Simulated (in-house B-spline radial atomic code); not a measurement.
**B97-1 excitations of Og⁶⁺**

Method: B97-1. Computed with an all-electron radial atomic-structure program (B-spline basis): linear response of the closed shell [Rn] 5f14 6d10 7s2 with the functional's adiabatic kernel; scalar-relativistic (spin-free one-electron X2C), finite nucleus, no spin-orbit coupling, no double excitations, S, P, D and F terms only; shells from n = 5 respond. Only terms of natural parity with L up to 3 were computed.

The configuration is carried over from the isoelectronic series.

Spin-orbit coupling is strong here, so these LS terms don't match observed levels.

Command:
```bash
python run_td.py task.json out
```
Settings (radii: box in bohr, nucleus in fm):
```
Z                        118
electrons                112
configuration            [Rn] 5f14 6d10 7s2
hamiltonian              x2c
method                   b97_1
box_radius               14.35
rms_radius               6.13519
intervals                69
```

Cost of the run: 4.3 s on 1 thread of Intel(R) Xeon(R) Platinum 8488C (Sapphire Rapids), on a shared host.

The lowest states, in the order of their Tamm-Dancoff energies; the method's threshold (minus the highest occupied level) is 88.74 eV. Labels give the largest channel, * marks a mixed state, and oscillator strengths are full-response dipole values. Semilocal kernels can invert the small singlet-triplet splittings of Rydberg terms. Energies in eV:

```tsv
state	full response	Tamm-Dancoff	oscillator strength
7s → 7p 3P	25.328	25.378	-
7s → 7p 1P	?	?	?
6d → 7p 3P	36.91	36.95	-
6d → 7p 3F	37.10	37.14	-
6d → 7p 1F	37.74	37.74	-
6d → 7p 1P	38.97	39.11	1.63
7s → 6f 3F	42.62	42.65	-
7s → 6f 1F	43.64	43.66	-
7s → 8s 3S	46.05	46.06	-
7s → 8s 1S	46.72	46.76	-
7s → 7d 3D	?	?	-
7s → 7d 1D	46.93	46.93	-
6d → 6f 3P	53.52	53.57	-
6d → 6f 3F	54.55	54.58	-
7s → 8p 3P	55.25	55.26	-
7s → 8p 1P	55.60	55.60	0.222
```

Q: Where does 7s → 7p 1P lie?

A: At 27.606 eV in full response, 27.879 eV in Tamm-Dancoff, oscillator strength 1.54.

Q: Where does 7s → 7d 3D lie?

A: At 46.79 eV in full response, 46.80 eV in Tamm-Dancoff.

Q: How large is the singlet-triplet splitting of 7s → 7p (P terms) in Tamm-Dancoff?

A: 2.5 eV, from the unrounded values.

Q: What polarisabilities and dispersion coefficient does the method give?

A: Dipole 4.794 bohr³, quadrupole 7.987 bohr⁵, C6 31.91 hartree·bohr⁶ for two such species.
